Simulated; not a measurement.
An input meant for SiH2Me(NHMe) (C2H9NSi) (charge 0, singlet).

```yaml
crystal:
  periodic: [false, false, false]
  atoms:
    - {symbol: C, position_ang: [-0.414446, 2.144956, -0.223787]}
    - {symbol: C, position_ang: [-0.026658, -2.163428, 0.158155]}
    - {symbol: N, position_ang: [-0.369904, -0.804637, -0.222807]}
    - {symbol: Si, position_ang: [0.569748, 0.600390, 0.224562]}
    - {symbol: H, position_ang: [0.814729, 0.500829, 1.709454]}
    - {symbol: H, position_ang: [1.937572, 0.703362, -0.428464]}
    - {symbol: H, position_ang: [0.136614, 3.058315, 0.079374]}
    - {symbol: H, position_ang: [-1.402094, 2.147307, 0.278999]}
    - {symbol: H, position_ang: [-0.581551, 2.207015, -1.319078]}
    - {symbol: H, position_ang: [-0.859046, -0.749184, -1.120977]}
    - {symbol: H, position_ang: [0.737632, -2.655118, -0.493607]}
    - {symbol: H, position_ang: [0.381778, -2.169793, 1.190970]}
    - {symbol: H, position_ang: [-0.924374, -2.820005, 0.167196]}
basis:
  gaussian: {orbitals: def2-SVPD}
magnetization: {spin_polarized: true, initial_magnetization: 1}
hamiltonian: {xc: {name: wB97X}}
scf: {omitted_lower_state_checks: [starts]}
output: {forces: true}
```

```sh
$ dft run in.yaml --threads 2 --pin off --events-out ev --progress --plain --max-ram 4352MiB
```

(1) Predict how the program answers.

## Answers

(1) The input was rejected before any iteration. The number of unpaired electrons doesn't fit the electron count.
```
Error: a molecule whose nuclei and cores have a total charge of 42 cannot have a net charge of 0 together with 1 unpaired electrons
```

The run behind this (13 atoms in its input) lasted 0.05 s of wall time on 2 threads of Arm Neoverse V1. The host was shared, and the program was a development build.
